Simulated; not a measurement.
[(Me)3Zr]2NH (C₆H₁₉NZr₂), relaxed as a singlet with RKS PBE-D4/def2-SVP, starting from the GFN2-xTB geometry. Force threshold 0.03 eV/Å.

In the def2 sets Zr takes a core potential; there is no spin–orbit coupling. The relaxation made no stability test and no search for a lower SCF solution.

Start:

| atom | x (Å) | y (Å) | z (Å) |
| --- | --- | --- | --- |
| Zr1 | 0.168 | -1.613 | -0.417 |
| C2 | -1.369 | -0.791 | -1.899 |
| C3 | -0.660 | -2.898 | 1.260 |
| C4 | 1.414 | -3.105 | -1.577 |
| N5 | 1.428 | -0.164 | 0.286 |
| Zr6 | 0.316 | 1.555 | 0.416 |
| C7 | 1.283 | 2.793 | 2.045 |
| C8 | -1.777 | 1.160 | 1.242 |
| C9 | 0.429 | 2.958 | -1.370 |
| H10 | -2.374 | -1.209 | -1.705 |
| H11 | -1.489 | 0.311 | -1.900 |
| H12 | -1.103 | -1.073 | -2.934 |
| H13 | -1.578 | -3.433 | 0.952 |
| H14 | 0.068 | -3.672 | 1.567 |
| H15 | -0.915 | -2.325 | 2.169 |
| H16 | 1.800 | -2.667 | -2.514 |
| H17 | 2.286 | -3.452 | -0.994 |
| H18 | 0.826 | -3.999 | -1.847 |
| H19 | 2.039 | -0.405 | 1.089 |
| H20 | 0.794 | 3.776 | 2.155 |
| H21 | 1.225 | 2.284 | 3.024 |
| H22 | 2.350 | 2.981 | 1.832 |
| H23 | -2.524 | 1.808 | 0.748 |
| H24 | -1.831 | 1.383 | 2.323 |
| H25 | -2.143 | 0.122 | 1.122 |
| H26 | 1.283 | 3.654 | -1.293 |
| H27 | 0.536 | 2.435 | -2.336 |
| H28 | -0.482 | 3.584 | -1.444 |

```json
{"step": "1", "energy (eV)": "-10568.1405", "largest force component (eV/Å)": "1.374", "SCF passes": "24"}
{"step": "2", "energy (eV)": "-10568.3731", "largest force component (eV/Å)": "1.188", "SCF passes": "27"}
{"step": "3", "energy (eV)": "-10568.5120", "largest force component (eV/Å)": "0.581", "SCF passes": "21"}
{"step": "4", "energy (eV)": "-10568.5608", "largest force component (eV/Å)": "0.226", "SCF passes": "21"}
{"step": "5", "energy (eV)": "-10568.5724", "largest force component (eV/Å)": "0.197", "SCF passes": "20"}
{"step": "6", "energy (eV)": "-10568.5789", "largest force component (eV/Å)": "0.214", "SCF passes": "21"}
{"step": "7", "energy (eV)": "-10568.5813", "largest force component (eV/Å)": "0.133", "SCF passes": "22"}
{"step": "8", "energy (eV)": "-10568.5833", "largest force component (eV/Å)": "0.021", "SCF passes": "22"}
{"step": "9", "energy (eV)": "-10568.5843", "largest force component (eV/Å)": "0.074", "SCF passes": "21"}
{"step": "10", "energy (eV)": "-10568.5851", "largest force component (eV/Å)": "0.047", "SCF passes": "22"}
{"step": "11", "energy (eV)": "-10568.5861", "largest force component (eV/Å)": "0.035", "SCF passes": "21"}
{"step": "12", "energy (eV)": "-10568.5863", "largest force component (eV/Å)": "0.086", "SCF passes": "21"}
{"step": "13", "energy (eV)": "-10568.5872", "largest force component (eV/Å)": "0.039", "SCF passes": "23"}
{"step": "14", "energy (eV)": "-10568.5877", "largest force component (eV/Å)": "0.007", "SCF passes": "22"}
{"step": "15", "energy (eV)": "-10568.5882", "largest force component (eV/Å)": "0.054", "SCF passes": "21"}
{"step": "16", "energy (eV)": "-10568.5885", "largest force component (eV/Å)": "0.045", "SCF passes": "21"}
{"step": "17", "energy (eV)": "-10568.5891", "largest force component (eV/Å)": "0.032", "SCF passes": "21"}
{"step": "18", "energy (eV)": "-10568.5893", "largest force component (eV/Å)": "0.072", "SCF passes": "21"}
{"step": "19", "energy (eV)": "-10568.5897", "largest force component (eV/Å)": "0.030", "SCF passes": "23"}
{"step": "20", "energy (eV)": "-10568.5901", "largest force component (eV/Å)": "0.014", "SCF passes": "22"}
{"step": "21", "energy (eV)": "-10568.5905", "largest force component (eV/Å)": "0.065", "SCF passes": "21"}
{"step": "22", "energy (eV)": "-10568.5909", "largest force component (eV/Å)": "0.050", "SCF passes": "22"}
{"step": "23", "energy (eV)": "-10568.5914", "largest force component (eV/Å)": "0.029", "SCF passes": "21"}
```

Force components are those of the run's own axes.

End:

```xyz
28

Zr    0.205   -1.729   -0.540
C    -1.336   -0.877   -1.904
C    -0.848   -2.861    1.073
C     1.580   -3.136   -1.588
N     1.197   -0.152    0.297
Zr    0.331    1.667    0.647
C     1.462    2.822    2.184
C    -1.762    1.288    1.310
C     0.267    2.847   -1.247
H    -2.346   -1.186   -1.548
H    -1.335    0.234   -1.973
H    -1.208   -1.271   -2.939
H    -1.692   -3.441    0.630
H    -0.158   -3.596    1.551
H    -1.267   -2.225    1.884
H     1.429   -3.095   -2.691
H     2.660   -2.948   -1.392
H     1.362   -4.180   -1.261
H     2.195   -0.271    0.546
H     1.415    3.912    1.953
H     1.025    2.675    3.199
H     2.540    2.545    2.241
H    -2.468    1.876    0.679
H    -1.891    1.626    2.365
H    -2.083    0.224    1.261
H     0.773    3.829   -1.094
H     0.744    2.358   -2.124
H    -0.792    3.064   -1.521
```

By distances, no bond broke or formed. The bond that changes most is Zr1–C2, from 2.29 to 2.23 Å (atoms count from 1).

The force fell under the threshold at step 8, but the optimiser went on and released 0.008 eV more. No frequencies were taken in this run, so the end may be a saddle point.

It took 1.7 min on 4 threads of Arm Neoverse V2 on a shared host.
